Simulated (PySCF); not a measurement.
Labels have come off several samples. The candidates:

A. `COc1c(C)cnn1C`
B. `CP(C)c1ccccn1`
C. SMILES CC#CCC(=O)OC(C)=O
D. `Cc1nnc(C(C)C)o1`
E. `CC(C)c1cnccp1`

Spectrum 1. ¹H NMR (500 MHz, computed): δ 2.99 (sept, 1H), 2.59 (s, 3H), 1.46 (d, 6H). ¹³C{¹H} NMR (computed): δ 180.5 (C), 167.2 (C), 30.7 (CH), 25.1 (CH3), 13.5 (CH3).

Spectrum 2. ¹H NMR (500 MHz, computed): δ 3.15 (s, 2H), 2.14 (s, 3H), 2.02 (s, 3H). ¹³C{¹H} NMR (computed): δ 170.3 (C), 167.0 (C), 88.1 (C), 77.1 (C), 30.6 (CH2), 24.2 (CH3), 4.7 (CH3).

Spectrum 3. ¹H NMR (500 MHz, computed): δ 7.01 (s, 1H), 4.30 (s, 3H), 3.68 (s, 3H), 2.37 (s, 3H). ¹³C{¹H} NMR (computed): δ 156.4 (C), 141.8 (CH), 97.9 (C), 58.5 (CH3), 36.7 (CH3), 12.0 (CH3).

Spectrum 4. ¹H NMR (500 MHz, computed): δ 8.90 (m, 1H), 7.80 (m, 1H), 7.58 (m, 1H), 7.20 (m, 1H), 1.35 (m, 6H). ¹³C{¹H} NMR (computed): δ 176.7 (C), 155.3 (CH), 140.2 (CH), 132.1 (CH), 125.8 (CH), 18.1 (CH3).

Spectrum 5. ¹H NMR (500 MHz, computed): δ 9.44 (m, 1H), 9.30 (m, 1H), 8.81 (m, 1H), 3.24 (m, 1H), 1.45 (d, 6H). ¹³C{¹H} NMR (computed): δ 184.2 (C), 157.7 (CH), 155.1 (CH), 155.0 (CH), 41.7 (CH), 27.7 (CH3).

Single conformer, gas phase, one averaged value for each set of equivalent atoms, relativity neglected. GFN2-xTB structure; σ from GIAO-PBE0/pcSseg-1; PySCF 2.14.

Scale: TMS for ¹H (σ = 31.72 ppm), ¹³C (σ = 186.93 ppm) (reference shieldings calculated alike). Splittings of carbon signals by F and P are missing where no couplings were computed. Where no couplings were computed, multiplicities follow the n + 1 count of equivalent neighbours, and m marks all less simple cases (inequivalent or close neighbours, rings, F or P nearby). Shifts are as computed. Against solution values, carbons near 30 ppm lie about +3 ppm off and those near 130 ppm about +5 ppm. Of 1211 compounds with measured shifts, 218 miss one by over three times the rms of a fit or turn the order of signals round; such compounds aren't used in these exercises.

Q: Which spectrum belongs to which compound?

A: 1–D, 2–C, 3–A, 4–B, 5–E.

- Spectrum 1 (D): 5 ¹³C signals; δC 30.7 is an sp3 CH on an aromatic ring; δC 25.1 is a methyl carbon.
- Spectrum 2 (C): 7 ¹³C signals; δC 170.3 is an anhydride carbonyl carbon; δC 167.0 is an anhydride carbonyl carbon.
- Spectrum 3 (A): 6 ¹³C signals; δC 156.4 is an aromatic carbon bearing oxygen; δC 141.8 is an aromatic CH next to a ring nitrogen.
- Spectrum 4 (B): 6 ¹³C signals; δC 155.3 is an aromatic CH next to a ring nitrogen; δC 132.1 is an aromatic CH.
- Spectrum 5 (E): 6 ¹³C signals; δC 155.1 is an aromatic CH next to a ring nitrogen; δC 155.0 is an aromatic CH next to a ring nitrogen.

Timing: 5 timed runs behind this (PBE0/pcSseg-1 NMR shielding; inputs of 18 to 19 atoms) took 35 s to 2.5 min of wall time each (median 66 s), on one thread of Arm Neoverse N1 or Arm Neoverse V1 (where recorded). Some hosts were shared with other jobs.
